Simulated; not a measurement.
The gradient vanishes at this geometry of SiH2F.

```xyz
4

Si    -0.0859     0.0000     0.0000
H     -0.7148     0.0000     1.3181
H     -0.7148     0.0000    -1.3181
F      1.5153     0.0000     0.0000
```
Charge 0, spin multiplicity 2.

Question: Minimum or saddle, according to frozen-core CCSD(T)/def2-TZVP, unrestricted?

Answer: First-order saddle, 1120i cm⁻¹. Modes (cm⁻¹): 1120i, 651, 875, 930, 2337, 2392. The lowest imaginary mode moves mainly H2, H3. Stepping along it and relaxing lowers the energy by 0.63 eV: the bonds are kept, in a shape that is pyramidal, angles summing to 328° (that point against this one: sorted bond angles differing by up to 18°), and the point group is then Cs (minimum). At the final point <S²> of the reference = 0.75.
